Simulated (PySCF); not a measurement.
## Distorted geometries of RaF2(H2O)

RaF2(H2O) (singlet). PySCF 2.14.0, RKS r2SCAN, Ra CRENBL with ECP78, F def2-SVP, O def2-SVP, H def2-SVP; non-relativistic Hamiltonian with scalar-relativistic core potentials where named; density fitting; no spin-orbit coupling. Relaxed geometry:

```xyz
6

Ra   -0.0416    0.0414    0.0000
F     2.2823    0.1643    0.0000
F    -0.9364    2.1820    0.0000
O    -1.5174   -2.5932    0.0000
H    -1.7668   -3.1378    0.7595
H    -1.7668   -3.1378   -0.7595
```

Task: Order these distorted geometries by energy above the relaxed one, lowest first.
A.
```xyz
6

Ra   -0.0868    0.0751   -0.0282
F     2.2730    0.1379    0.0163
F    -0.9306    2.1751    0.0050
O    -1.5451   -2.6086   -0.0035
H    -1.6974   -3.1553    0.7806
H    -1.7598   -3.1053   -0.7702
```
B.
```xyz
6

Ra    0.1268    0.1339   -0.0537
F     2.3389    0.0883    0.0183
F    -1.0540    2.0903    0.0676
O    -1.6103   -2.6149   -0.0054
H    -1.7461   -3.0950    0.7193
H    -1.8020   -3.0837   -0.7460
```
C.
```xyz
6

Ra   -0.0232    0.0886    0.2091
F     2.2679    0.2603   -0.0939
F    -1.1429    2.0845   -0.0084
O    -1.4282   -2.6853    0.1014
H    -1.6183   -3.1038    0.6959
H    -1.8020   -3.1255   -0.9041
```

Result: A (0.06 eV), B (0.58 eV), C (2.81 eV).

Task: Which forces (eV/Å) act in the one that lies 2.81 eV up?

Result: 
```
Ra    0.05  -0.51   0.11
F     0.10   0.08  -0.01
F    -0.19   0.30  -0.08
O     5.22  13.06 -24.60
H    -6.78 -14.64  19.29
H     1.61   1.70   5.31
```
Forces carry noise of the integration grid, about 0.01 to 0.03 eV/Å.

No frequency check is given that shows the relaxed geometry to be a minimum.

Cost: 4 timed runs behind this (inputs of 6 atoms) took 3.2 to 22 s of wall time each, on 2 threads of Arm Neoverse V1. The hosts were shared with other jobs, which can slow a run.
